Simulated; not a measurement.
A set of 12 reactions (hydrogenolysis), with CCSD(T)/CBS values in kJ/mol:

```
                                                    reaction     ΔE
                                 `OBOCO` + H₂ → `BO` + `OCO`  110.0
                               `CCCOCC` + H₂ → `CCC` + `CCO`  -90.3
                `O[Si](F)(Cl)Cl` + H₂ → `O[SiH](Cl)Cl` + H–F  121.3
`FC([SiH3])[O][GaH][Br]` + H₂ → `[GaH2][Br]` + `OC(F)[SiH3]`   52.5
                         `CCN[SiH3]` + H₂ → `CN[SiH3]` + CH₄  -58.8
                         `C=C=C[SiH3]` + H₂ → `C=C=C` + SiH₄   -8.4
         `C[SiH2][NH][AlH2]` + H₂ → `[AlH2][NH][SiH3]` + CH₄  -21.4
                       `C=[CH][ZnH]` + H₂ → `[ZnH2]` + `C=C`  -29.7
                     `CCCCCSCCCCC` + H₂ → `CCCCC` + `CCCCCS`  -58.4
                       `OB[O][SnH3]` + H₂ → `[SnH4]` + `OBO`   16.1
          `N=[C]([AlH2])[SiH3]` + H₂ → `N=[CH][AlH2]` + SiH₄  -30.0
                   `BCC(O)[SiH3]` + H₂ → `CC(O)[SiH3]` + BH₃  -13.4
```

Computed with an electronic-structure code on PBE0-D4/def2-TZVP structures; ΔE is electronic, products minus reactants. CCSD(T)/CBS is the MP2 limit (def2-TZVPP, def2-QZVPP) plus CCSD(T) − MP2 in def2-TZVPP, frozen cores. This one scheme is used for every species. DFT in def2-TZVPP. B3LYP here is the variant with VWN-RPA as its local correlation; programs differ in this. Elements past krypton have def2 core potentials. For Br, Ga, Sn outer-core shells are correlated without core-valence functions, which leaves a few kJ/mol of doubt a bond. Scalar relativity is left out up to krypton. Each species was taken in one conformer, which may not be the lowest. Close contacts that the SMILES don't draw, and that count in the energies: Ga···F 2.17 Å in `FC([SiH3])[O][GaH][Br]`.

Task: Give the mean, mean absolute and largest difference (level minus CCSD(T)/CBS, kJ/mol) for: r2SCAN-D4, PBE0-D4, B3LYP-D4, ωB97X-V, B2PLYP, PBE0, B3LYP, HF/def2-TZVPP, SCS-MP2/def2-TZVPP, CCSD/def2-TZVPP, HF/def2-QZVPP, HF/CBS(def2), MP2/CBS(def2), CCSD/CBS(def2). (An estimate is asked.)

Result: Computed: 
```
             level   mean  mean absolute  largest
         r2SCAN-D4    2.5            3.9     10.3
           PBE0-D4   -3.6            4.2    -16.7
          B3LYP-D4   -2.0            3.2     -7.0
           ωB97X-V   -2.7            3.7     -8.8
            B2PLYP   -6.0            6.3    -15.7
              PBE0   -9.3            9.3    -22.5
             B3LYP  -12.1           12.1    -27.6
     HF/def2-TZVPP  -23.3           23.3    -43.6
SCS-MP2/def2-TZVPP   -1.7            2.7     -5.5
   CCSD/def2-TZVPP   -6.9            6.9    -13.6
     HF/def2-QZVPP  -22.8           23.2    -43.6
      HF/CBS(def2)  -22.7           23.2    -43.6
     MP2/CBS(def2)    5.4            5.4      9.4
    CCSD/CBS(def2)   -5.1            5.1     -8.8
```

The largest T1 diagnostic in the set is 0.016, for `[ZnH2]` (customary mark 0.02).

CCSD(T)/CBS is a level of theory with its own doubt, and the functionals carry their triple-zeta basis error, so these figures describe this set and don't rank the functionals.

Wall times of runs on species here (2 to 33 atoms): PBE0-D4/def2-TZVPP single point (35 runs), 0.05 to 10 s each on 2 to 11 threads, plus one NVIDIA H100 GPU for 5 of the runs; B3LYP-D4/def2-TZVPP single point (35 runs), 0.1 to 15 s each on 2 to 11 threads, plus one NVIDIA H100 GPU for 5 of the runs; wB97X-V/def2-TZVPP single point (35 runs), 0.15 to 18 s each on 2 to 11 threads, plus one NVIDIA H100 GPU for 5 of the runs; PBE0-D4/def2-TZVP relaxation (35 runs), 0.15 s to 1.7 min each on 2 to 11 threads, plus one NVIDIA H100 GPU for 5 of the runs; MP2/def2-QZVPP single point (21 runs), 5.5 to 54 s each on 2 to 11 threads, plus one NVIDIA H100 GPU for 5 of the runs; PBE0-D4/def2-TZVP vibrational analysis (24 runs), 0.15 s to 5 min each on 2 to 4 threads, plus one NVIDIA H100 GPU for one of the runs. They ran on various AMD EPYC, Arm Neoverse and Intel Xeon processors (where recorded). Some hosts and some GPUs were shared with other jobs. The program was a development build.
